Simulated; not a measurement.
Reactions of C₂H₆AlN (`C=[CH][AlH][NH2]`).

Calculated with an electronic-structure code (gas phase, PBE0-D4/def2-TZVP geometries, no zero-point term in ΔE). CBS: MP2 limit from def2 TZ/QZ plus the TZ coupled-cluster correction, frozen cores. This one scheme is used for every species. Functionals use def2-TZVPP. def2 core potentials past Kr. For Br, Ga, Se, Sn outer-core shells are correlated without core-valence functions, which leaves a few kJ/mol of doubt a bond. Scalar relativity is left out up to krypton. One conformer a species, not always the lowest.

| reaction | ωB97X-V (kJ/mol) | r2SCAN-D4 (kJ/mol) | PBE-D4 (kJ/mol) | CCSD(T)/CBS(def2) (kJ/mol) |
| --- | --- | --- | --- | --- |
| `C=[CH][AlH][NH2]` + H–F → `C=CF` + `[NH2][AlH2]` | 61 | 63 | 63 | 82 |
| `C=[CH][AlH][NH2]` + `[OH][SnH3]` → `C=C[O][SnH3]` + `[NH2][AlH2]` | 44 | 43 | 41 | 54 |
| `C=[CH][AlH][NH2]` + `Cl[SiH]1[SiH2]S1` → `[NH2][AlH][SiH]1[SiH2]S1` + `C=CCl` | 121 | 117 | 100 | 124 |
| `C=[CH][AlH][NH2]` + `O[SiH3]` → `[NH2][AlH][SiH2]O` + `C=C` | 12 | 10 | -2 | 14 |
| `C=[CH][AlH][NH2]` + `[GaH3]` → `[NH2][AlH][GaH2]` + `C=C` | -16 | -18 | -27 | -21 |
| `C=[CH][AlH][NH2]` + `CCC` → `C[CH](C)[AlH][NH2]` + `C=C` | 29 | 29 | 26 | 28 |
| `C=[CH][AlH][NH2]` + `FCC=[Se]` → `[NH2][AlH][CH2]C=[Se]` + `C=CF` | -45 | -57 | -58 | -42 |
| `C=[CH][AlH][NH2]` + HBr → `[NH2][AlH][Br]` + `C=C` | -165 | -167 | -157 | -166 |

Largest T1 diagnostic: 0.017, for `[NH2][AlH][CH2]C=[Se]`.

Wall-clock times of runs on species here: PBE0-D4/def2-TZVP vibrational analysis (18 runs), 1.2 s to 6.6 min each. They ran on 2 to 4 threads of various AMD EPYC, Arm Neoverse and Intel Xeon processors (where recorded), plus one NVIDIA H100 GPU for one of the runs. Some shared hosts and GPUs; development build.
